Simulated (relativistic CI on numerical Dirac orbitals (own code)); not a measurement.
# Electric-dipole transitions in Rn XIV

These numbers are calculated, not measured: Dirac-Coulomb-Breit CI, separate exchange-only KLI orbitals for each configuration, model QED (radiative potential, 1s self-energy scaled to tabulated hydrogen-like ionisation energies), unscaled Slater integrals (own radial code, finite nucleus).

Configuration list (outside the closed core [Kr] 4d10 4f14): 5s2.5p6.5d5, 5s2.5p6.5d4.5f, 5s2.5p5.5d6, 5s2.5p6.5d4.6s, 5s2.5p6.5d4.6p, 5s.5p6.5d6, 5s2.5p6.5d3.6s.6p, 5s2.5p6.5d3.5f.6s, 5s2.5p6.5d4.7s, 5s2.5p6.5d3.6s2, 5s2.5p6.5d2.5f.6s2, 5s2.5p6.5d2.6s2.6p, 5s2.5p6.5d2.6s2.7s, 5p6.5d7, 5p5.5d8. Double excitations out of closed p, d and f shells are left out; levels of such configurations are missing from the list, as are those of other unlisted configurations, and high levels can miss mixing partners.

| λ vac (nm) | Lower | Upper | A (s⁻¹) | gf | Branching (%) |
| --- | --- | --- | --- | --- | --- |
| 13.866 | 5s2.5p6.5d5 6S_5/2 [1] | 5s2.5p6.5d4.6p 2D°_3/2 [156] | 3.93e+10 | 4.53e-01 | 69.8 |
| 13.925 | 5s2.5p6.5d5 6S_5/2 [1] | 5s2.5p6.5d4.6p 4D°_3/2 [151] | 3.03e+10 | 3.52e-01 | 65.3 |
| 14.538 | 5s2.5p6.5d5 6S_5/2 [2] | 5s2.5p6.5d4.6p 2F°_5/2 [150] | 3.51e+10 | 6.68e-01 | 61.2 |
| 14.549 | 5s2.5p6.5d5 4G_7/2 [3] | 5s2.5p6.5d4.6p 2F°_7/2 [183] | 1.81e+10 | 4.59e-01 | 33.7 |
| 14.605 | 5s2.5p6.5d5 6S_5/2 [1] | 5s2.5p6.5d4.6p 4P°_5/2 [116] | 3.10e+10 | 5.94e-01 | 84.1 |
| 14.622 | 5s2.5p6.5d5 6S_5/2 [2] | 5s2.5p6.5d4.6p 4H°_7/2 [143] | 1.58e+10 | 4.04e-01 | 41.9 |
| 14.626 | 5s2.5p6.5d5 6S_5/2 [1] | 5s2.5p6.5d4.6p 4D°_7/2 [115] | 2.88e+10 | 7.38e-01 | 78.6 |
| 14.646 | 5s2.5p6.5d5 6S_5/2 [1] | 5s2.5p5.5d6 6P°_7/2 [114] | 7.92e+09 | 2.04e-01 | 74.1 |
| 14.712 | 5s2.5p6.5d5 4G_11/2 [5] | 5s2.5p6.5d4.5f 6H°_11/2 [177] | 1.07e+10 | 4.17e-01 | 41.9 |
| 14.743 | 5s2.5p6.5d5 4G_11/2 [5] | 5s2.5p6.5d4.6p 2H°_11/2 [174] | 3.12e+10 | 1.22e+00 | 77.5 |
| 14.759 | 5s2.5p6.5d5 6S_5/2 [2] | 5s2.5p6.5d4.6p 4H°_7/2 [133] | 9.67e+09 | 2.53e-01 | 51.8 |
| 14.818 | 5s2.5p6.5d5 4G_9/2 [6] | 5s2.5p6.5d4.5f 6H°_11/2 [177] | 1.22e+10 | 4.84e-01 | 47.9 |
| 14.827 | 5s2.5p6.5d5 4G_7/2 [3] | 5s2.5p6.5d4.6p 4H°_9/2 [159] | 1.75e+10 | 5.76e-01 | 39.0 |
| 14.845 | 5s2.5p6.5d5 6S_5/2 [1] | 5s2.5p6.5d4.6p 4P°_3/2 [108] | 2.45e+10 | 3.23e-01 | 77.6 |
| 14.898 | 5s2.5p6.5d5 4G_11/2 [5] | 5s2.5p6.5d4.6p 2I°_13/2 [162] | 1.08e+10 | 5.03e-01 | 71.8 |
| 14.913 | 5s2.5p6.5d5 4G_11/2 [5] | 5s2.5p6.5d4.6p 4H°_9/2 [159] | 1.46e+10 | 4.86e-01 | 32.6 |
| 15.013 | 5s2.5p6.5d5 2F_7/2 [9] | 5s2.5p6.5d4.6p 2F°_7/2 [183] | 1.46e+10 | 3.96e-01 | 27.3 |
| 62.146 | 5s2.5p6.5d4.6s 4H_13/2 [56] | 5s2.5p6.5d4.6p 2H°_11/2 [174] | 1.99e+09 | 1.38e+00 | 4.9 |
| 62.763 | 5s2.5p6.5d4.6s 4H_11/2 [53] | 5s2.5p6.5d4.6p 4H°_9/2 [159] | 2.44e+09 | 1.44e+00 | 5.4 |
| 65.007 | 5s2.5p6.5d4.6s 4H_13/2 [56] | 5s2.5p6.5d4.6p 2I°_13/2 [162] | 1.86e+09 | 1.65e+00 | 12.4 |

Terms are leading LS components. Brackets give the number of a level in order of energy, since labels repeat. The list gives strong lines, with weight on those to low levels, without lines whose two gauges differ by over a factor of 2.5, among the lowest 200 of 1774 levels, so that lines to higher ones, which can be the strongest, are missing. Levels whose partners in the same complex of configurations lie outside the list can be far off, and so can their lines. Rates are taken at the computed energies, electric ones in the length gauge.

At this charge energies of transitions that change n are usually good to better than 1 %, and those within a shell (Δn = 0) to a few per cent. Terms inside the open d or f shell come out 10 to 20 % too wide with unscaled integrals. Levels and lines within the n = 5 or 6 shells can be off by up to 10 % or somewhat more, and those that change n by about 2 %, since core polarisation is missing.

LS names give the leading component of a level, which can be under half, so a name can repeat, a term be missing and a line seem to break the LS rules.

Run time: the calculation behind this took 2.1 s of wall time on one thread of Intel Xeon Platinum 8375C (Ice Lake). The host was shared, so the time is rough.
